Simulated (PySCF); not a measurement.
PySCF input for In(F)2(OH)(OH2) (F2H3InO2), SMILES O.[OH][In]([F])[F] (of its parts, which are bonded in the computed structure), neutral, multiplicity 1, PBE-D3(BJ)/def2-SVP. Geometry optimised at PBE-D3(BJ)/def2-SVP. The def2 effective core potentials stand for the cores of In; spin–orbit coupling is left out. Other conformers were not sampled.

```python
import numpy as np
from pyscf import gto, scf, dft, df
from pyscf.hessian import thermo

mol = gto.M(
    atom='''
    In    0.13731701   -0.09666484   -0.15904641
    F     0.62106281    1.66693272    0.70868597
    F     1.26047410   -1.61939968    0.39474894
    O    -1.02130313    0.01681235   -1.80102526
    H    -0.89783657   -0.79843039   -2.32670857
    O    -1.43242747    0.38453577    1.49252127
    H    -2.26384023    0.68634811    1.07383985
    H    -0.87084424    1.21007692    1.58326083
    ''',
    basis='def2-SVP',
    ecp={'In': 'def2-svp'},
    charge=0,
    spin=0,
    max_memory=1600,
    verbose=3,
)
mf = dft.RKS(mol, xc='pbe').density_fit(auxbasis='def2-universal-jkfit')
mf.disp = 'd3bj'
mf.grids.level = 3
mf.conv_tol = 1e-11
mf.max_cycle = 100
mf.kernel()

# [left out here: the lines that compute and print the analytic Hessian (its translational invariance restored by hand, since the grid's response is missing), thermochemistry and intensities]
```

Program output:

```
converged SCF energy = -541.53230099437

WARN: DFTD3 does not support analytical Hessian, using finite difference


WARN: Mole.unit (angstrom) is changed to Bohr

Mode                                 0                   1                   2
Irrep
Freq [cm^-1]                       68.2312            102.1729            105.9940
Reduced mass [au]                   6.8799              8.2506             11.0385
Force const [Dyne/A]                0.0189              0.0507              0.0731
Char temp [K]                      98.1695            147.0040            152.5018
Normal mode                   x     y     z       x     y     z       x     y     z
       0  In                -0.01  0.01 -0.01   -0.01  0.02  0.01   -0.03 -0.02 -0.02
       1   F                -0.02  0.02 -0.02    0.05 -0.03  0.08    0.05 -0.07  0.05
       2   F                -0.06 -0.00  0.06    0.00 -0.00 -0.09    0.10  0.11  0.07
       3   O                 0.09 -0.01 -0.09    0.04 -0.16 -0.05    0.01  0.05 -0.03
       4   H                 0.07 -0.05 -0.02    0.13 -0.20  0.04    0.04  0.08 -0.08
       5   O                 0.10 -0.07  0.11   -0.01  0.04  0.01    0.02  0.04  0.00
       6   H                 0.03 -0.06  0.25   -0.01  0.09  0.05    0.03  0.14  0.04
       7   H                 0.10 -0.06  0.09    0.03  0.01  0.05    0.11 -0.01  0.01
Mode                                 3                   4                   5
Irrep
Freq [cm^-1]                      118.9289            204.7509            222.9226
Reduced mass [au]                  12.7113              1.2749              4.6707
Force const [Dyne/A]                0.1059              0.0315              0.1368
Char temp [K]                     171.1122            294.5910            320.7360
Normal mode                   x     y     z       x     y     z       x     y     z
       0  In                 0.02  0.02 -0.03    0.00 -0.00 -0.00   -0.02  0.01  0.02
       1   F                 0.06 -0.04  0.05   -0.04  0.02  0.03    0.12 -0.00 -0.10
       2   F                -0.06  0.02  0.10   -0.02 -0.02  0.01    0.01  0.02 -0.01
       3   O                -0.09 -0.06  0.04   -0.05 -0.04  0.03    0.02  0.00 -0.01
       4   H                -0.09 -0.06  0.05    0.64  0.38 -0.45    0.26  0.14 -0.16
       5   O                -0.02 -0.08 -0.03    0.06  0.03 -0.02   -0.04 -0.10 -0.03
       6   H                -0.01 -0.06 -0.03    0.01 -0.00  0.05   -0.06 -0.16 -0.02
       7   H                -0.04 -0.08  0.07    0.06  0.04 -0.07   -0.15 -0.05  0.08
Mode                                 6                   7                   8
Irrep
Freq [cm^-1]                      293.5693            404.5696            531.9625
Reduced mass [au]                   6.0922              1.0712             15.7041
Force const [Dyne/A]                0.3093              0.1033              2.6183
Char temp [K]                     422.3809            582.0856            765.3756
Normal mode                   x     y     z       x     y     z       x     y     z
       0  In                -0.02  0.00  0.02   -0.00 -0.00  0.00    0.00  0.02  0.01
       1   F                -0.00  0.03  0.03   -0.01  0.03 -0.02   -0.07 -0.17 -0.07
       2   F                -0.01  0.01 -0.00   -0.00 -0.00 -0.00   -0.04  0.05 -0.02
       3   O                 0.00  0.00 -0.00    0.00 -0.01  0.01    0.05 -0.00  0.07
       4   H                -0.15 -0.10  0.11    0.06  0.02 -0.03    0.03  0.02  0.04
       5   O                 0.15 -0.04 -0.15   -0.02 -0.04 -0.00    0.03  0.01 -0.03
       6   H                 0.11 -0.10 -0.12    0.37  0.58 -0.34    0.02  0.06  0.04
       7   H                 0.12 -0.00 -0.14    0.34 -0.32  0.35    0.05 -0.01  0.02
Mode                                 9                  10                  11
Irrep
Freq [cm^-1]                      561.9245            571.7045            606.6185
Reduced mass [au]                   1.2639              9.6938             10.5582
Force const [Dyne/A]                0.2351              1.8668              2.2891
Char temp [K]                     808.4843            822.5554            872.7889
Normal mode                   x     y     z       x     y     z       x     y     z
       0  In                -0.00  0.01  0.00   -0.00 -0.02 -0.02    0.03 -0.02  0.02
       1   F                -0.01  0.01 -0.01    0.03  0.07  0.03   -0.00  0.00 -0.00
       2   F                 0.04 -0.06  0.02   -0.06  0.08 -0.03   -0.09  0.12 -0.04
       3   O                -0.01  0.01  0.00    0.10 -0.01  0.14   -0.08  0.01 -0.11
       4   H                -0.05 -0.01  0.01    0.02  0.02  0.09   -0.03 -0.02 -0.06
       5   O                -0.01 -0.01 -0.08   -0.02 -0.01 -0.01   -0.00 -0.00 -0.02
       6   H                -0.28  0.34  0.72   -0.09  0.05  0.18   -0.06  0.09  0.17
       7   H                 0.09 -0.12  0.20    0.02 -0.03 -0.02    0.03 -0.03  0.04
Mode                                12                  13                  14
Irrep
Freq [cm^-1]                      847.8132            872.4014           1568.7916
Reduced mass [au]                   1.0716              1.0923              1.0717
Force const [Dyne/A]                0.4538              0.4898              1.5540
Char temp [K]                    1219.8145           1255.1913           2257.1418
Normal mode                   x     y     z       x     y     z       x     y     z
       0  In                -0.00 -0.00 -0.00    0.00  0.01  0.01   -0.00 -0.00 -0.00
       1   F                 0.00 -0.00 -0.01    0.01 -0.01 -0.01    0.00 -0.00  0.00
       2   F                 0.00 -0.00  0.00    0.00 -0.01  0.00    0.00  0.00  0.00
       3   O                -0.04  0.05 -0.01    0.01 -0.02 -0.00    0.00 -0.00  0.00
       4   H                 0.60 -0.28  0.62   -0.21  0.10 -0.22    0.00  0.00 -0.00
       5   O                -0.01 -0.01  0.01   -0.04 -0.03  0.03    0.03 -0.06  0.01
       6   H                -0.01  0.05  0.03   -0.01  0.12  0.07    0.20  0.58  0.04
       7   H                 0.15 -0.06 -0.27    0.41 -0.18 -0.77   -0.57  0.39 -0.28
Mode                                15                  16                  17
Irrep
Freq [cm^-1]                     3284.4725           3699.5869           3706.1180
Reduced mass [au]                   1.0616              1.0669              1.0676
Force const [Dyne/A]                6.7472              8.6039              8.6398
Char temp [K]                    4725.6246           5322.8819           5332.2786
Normal mode                   x     y     z       x     y     z       x     y     z
       0  In                -0.00 -0.00  0.00   -0.00  0.00 -0.00   -0.00  0.00  0.00
       1   F                -0.00  0.00  0.00    0.00 -0.00 -0.00    0.00 -0.00 -0.00
       2   F                 0.00  0.00 -0.00   -0.00  0.00 -0.00    0.00 -0.00 -0.00
       3   O                 0.00  0.00 -0.00   -0.01  0.05  0.03    0.00 -0.00 -0.00
       4   H                 0.00  0.00 -0.00    0.11 -0.80 -0.53   -0.01  0.07  0.05
       5   O                 0.03  0.05  0.00   -0.00  0.00 -0.00   -0.05  0.01 -0.03
       6   H                 0.10 -0.01  0.04    0.07 -0.02  0.04    0.82 -0.28  0.40
       7   H                -0.51 -0.80 -0.15    0.00  0.01  0.00    0.03  0.09  0.00
temperature 298.1500 [K]
pressure 101325.00 [Pa]
Rotational constants [GHz] 2.91095 2.50044 1.96807
Symmetry number 1
Zero-point energy (ZPE) 0.04049 [Eh]   106303.354 [J/mol]
                           tot       elec      trans        rot        vib
Entropy [J/mol/K]       384.859      0.000    174.042    115.096     95.721
Cv [J/mol/K]            109.276      0.000     12.472     12.472     84.333
Cp [J/mol/K]            117.591      0.000     20.786     12.472     84.333
Internal energy [J/mol]                      3718.434   3718.434 121026.298
Internal energy [Eh]   -541.48337  -541.53230
Enthalpy [J/mol]                             6197.391   3718.434 121026.298
Enthalpy [Eh]          -541.48243
Gibbs free energy [J/mol]                  -45693.313 -30597.329  92487.002
Gibbs free energy [Eh] -541.52613
mode   freq/cm-1   IR/(km/mol)
   1       68.23         3.795
   2      102.17        20.466
   3      105.99        13.231
   4      118.93        10.127
   5      204.75        94.239
   6      222.92        40.539
   7      293.57        20.200
   8      404.57        85.754
   9      531.96        25.651
  10      561.92       155.318
  11      571.70        29.729
  12      606.62        78.715
  13      847.81        82.440
  14      872.40       184.341
  15     1568.79        54.250
  16     3284.47       203.750
  17     3699.59        46.554
  18     3706.12        97.283
max |gradient| / (hartree/bohr): 0.00022174559222620923
APT charges: [ 1.609  -0.6409 -0.5798 -0.6539  0.2214 -0.6179  0.2845  0.3777]
```

Self-consistency was reached.

Cost: very roughly 80 core-seconds.
